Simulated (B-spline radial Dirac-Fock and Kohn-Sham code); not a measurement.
# Photoelectron lines of Mt⁴⁺ at 2750 eV

System: the Mt⁴⁺ ion in the configuration [Rn] 5f14 6d5 (predicted ground configuration).

The run's input, task.json:

```json
{"items": [{
  "Z": 109,
  "q": 4,
  "cfg": [[1, 0, 2], [2, 0, 2], [2, 1, 6], [3, 0, 2], [3, 1, 6], [3, 2, 10], [4, 0, 2], [4, 1, 6], [4, 2, 10], [4, 3, 14], [5, 0, 2], [5, 1, 6], [5, 2, 10], [5, 3, 14], [6, 0, 2], [6, 1, 6], [6, 2, 5]],
  "A": 277,
  "rrms": 6.0196,
  "do": ["binding", "quiet", "photo", "scan"],
  "hv": [30.7, 31.0, 45.6, 48.9, 109.0, 127.0, 254.0, 281.0, 555.0, 617.0, 658.0, 1340.0, 2000.0, 2140.0, 2750.0, 2980.0, 4300.0, 4800.0, 7740.0, 10800.0, 19200.0, 25900.0, 133000.0, 143000.0]
}]}
```

Launch: `python xray_run.py task.json out`

Calculated with a radial B-spline solver, using independent-particle photoionisation in a Dirac-Hartree-Slater potential with a Latter tail, all multipoles, thresholds from Dirac-Fock ΔSCF. The asymmetry parameter β is from the dipole term alone. Kinetic energies are from the vacuum level. Open shells are spread statistically over j, without multiplet splitting.

| subshell | electrons | binding (eV) | kinetic (eV) | σ (kb) | β |
| --- | --- | --- | --- | --- | --- |
| N2 (4p1/2) | 2 | 2544.7 | 205.3 | 7.99 | -0.24 |
| N3 (4p3/2) | 4 | 1915.1 | 834.9 | 62.4 | 0.69 |
| N4 (4d3/2) | 4 | 1546.7 | 1203.3 | 90.0 | 0.63 |
| N5 (4d5/2) | 6 | 1441.9 | 1308.1 | 133 | 1.07 |
| N6 (4f5/2) | 6 | 956.6 | 1793.4 | 137 | 0.98 |
| N7 (4f7/2) | 8 | 927.0 | 1823.0 | 171 | 1.00 |
| O1 (5s) | 2 | 746.8 | 2003.2 | 5.04 | 0.99 |
| O2 (5p1/2) | 2 | 641.3 | 2108.7 | 4.10 | 1.18 |
| O3 (5p3/2) | 4 | 468.3 | 2281.7 | 19.5 | 1.18 |
| O4 (5d3/2) | 4 | 313.4 | 2436.6 | 22.1 | 1.06 |
| O5 (5d5/2) | 6 | 288.1 | 2461.9 | 31.6 | 1.38 |
| O6 (5f5/2) | 6 | 105.2 | 2644.8 | 20.0 | 1.14 |
| O7 (5f7/2) | 8 | 100.4 | 2649.6 | 24.6 | 1.14 |
| P1 (6s) | 2 | 169.4 | 2580.6 | 1.30 | 1.08 |
| P2 (6p1/2) | 2 | 131.2 | 2618.8 | 0.994 | 1.32 |
| P3 (6p3/2) | 4 | 95.66 | 2654.3 | 3.76 | 1.25 |
| P4 (6d3/2) | 2 | 52.50 | 2697.5 | 1.42 | 1.12 |
| P5 (6d5/2) | 3 | 49.89 | 2700.1 | 1.95 | 1.41 |

Branching ratios of the spin-orbit partners (statistical value in brackets): 4p 7.81 (2.00), 4d 1.48 (1.50), 4f 1.25 (1.33), 5p 4.75 (2.00), 5d 1.43 (1.50), 5f 1.23 (1.33), 6p 3.79 (2.00), 6d 1.37 (1.50).

Run: 6.6 s of CPU time on 1 thread of Neoverse-V2 (shared host), peak memory 0.49 GiB.
